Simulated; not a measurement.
Reactions of `SC[O][SnH3]`.

Computed with an electronic-structure code on PBE0-D4/def2-TZVP structures; ΔE is electronic, products minus reactants. CCSD(T)/CBS is the MP2 limit (def2-TZVPP, def2-QZVPP) plus CCSD(T) − MP2 in def2-TZVPP, frozen cores. This one scheme is used for every species, atoms too. DFT in def2-TZVPP. No spin–orbit coupling; open shells (•) take unrestricted orbitals. Spin–orbit coupling would lower the free atoms: a little for C, O, S; strongly for Sn. def2 core potentials past Kr. For Sn outer-core shells are correlated without core-valence functions, so the limit isn't a true one: a few kJ/mol of doubt a bond, and 10 to 20 or more in all where bonds break to atoms. Each species was taken in one conformer, which may not be the lowest.

| reaction | HF/CBS(def2) (eV) | PBE0-D4 (eV) | PBE-D4 (eV) | CCSD(T)/CBS(def2) (eV) |
| --- | --- | --- | --- | --- |
| `SC[O][SnH3]` + `C=N` → `C=NCS` + `[OH][SnH3]` | -0.21 | -0.17 | -0.16 | -0.17 |
| `SC[O][SnH3]` → C• + 6 H• + O• + S• + Sn• | 21.69 | 31.29 | 31.93 | 31.71 |
| `SC[O][SnH3]` → `C[O][SnH2][SH]` | -1.04 | -0.88 | -0.84 | -0.95 |
| `SC[O][SnH3]` + `[SiH3]C1=CO1` → `[SnH3][C]1=CO1` + `[SiH3]OCS` | -0.55 | -0.26 | -0.20 | -0.32 |

Largest T1 diagnostic: 0.026, for `[SnH3][C]1=CO1`, so its coupled-cluster energy is less sure.

Wall times of runs on species here (5 to 10 atoms): PBE-D4/def2-TZVPP single point (8 runs), 0.8 to 3.7 s each; PBE0-D4/def2-TZVP vibrational analysis (6 runs), 11 s to 2 min each. They ran on 2 to 4 threads of various AMD EPYC, Arm Neoverse and Intel Xeon processors (where recorded). Some hosts were shared, and the program was a development build.
